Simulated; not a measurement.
Start from `C=CO[Si](O)(O)O` and change one atom or group to get `O[Si](O)(O)[O][AlH2]`.

PBE0-D4/def2-TZVP geometries, multiplicity 1. Each molecule was computed in one conformer, which needn't be the lowest.

```csv
property,`C=CO[Si](O)(O)O`
size of the dipole moment (B3LYP/def2-TZVPP) / D,0.91
LUMO energy (PBE0/def2-TZVPP) / eV,0.50
HOMO–LUMO gap (B3LYP/def2-TZVPP) / eV,6.80
HOMO–LUMO gap (ωB97M-V/def2-TZVPP) / eV,11.15
HOMO energy (B3LYP/def2-TZVPP) / eV,-6.69
HOMO–LUMO gap (PBE0/def2-TZVPP) / eV,7.41
```

**Question.** Give the same properties after the change, and the shifts. (Best estimate.)

**Answer.** The program gave:
| property | `O[Si](O)(O)[O][AlH2]` | shift |
| --- | --- | --- |
| size of the dipole moment (B3LYP/def2-TZVPP) / D | 1.08 | 0.17 |
| LUMO energy (PBE0/def2-TZVPP) / eV | -1.08 | -1.58 |
| HOMO–LUMO gap (B3LYP/def2-TZVPP) / eV | 6.80 | 0.00 |
| HOMO–LUMO gap (ωB97M-V/def2-TZVPP) / eV | 11.05 | -0.10 |
| HOMO energy (B3LYP/def2-TZVPP) / eV | -8.11 | -1.42 |
| HOMO–LUMO gap (PBE0/def2-TZVPP) / eV | 7.22 | -0.19 |

With PBE0 the HOMO falls by 1.39 eV and the LUMO falls by 1.58 eV, so the gap narrows by about 0.19 eV. PBE moves the HOMO by -1.20 eV and ωB97M-V by -1.35 eV. Dipoles are sizes alone; their direction can turn.

B3LYP here is the variant with VWN-RPA as its local correlation; programs differ in this.

Positive LUMOs are unbound, so they and the gaps depend on the basis.

Wall-clock times of runs on species here (11 to 13 atoms): PBE0-D4/def2-TZVPP single point (2 runs), 2.9 to 7 s each on 2 to 4 threads, plus one NVIDIA H100 GPU for one of the runs; PBE0-D4/def2-TZVP vibrational analysis, 6 min on 4 threads. They ran on AMD EPYC or AMD EPYC 7R13. The hosts and some GPUs were shared, so the times are rough. The program was a development build.
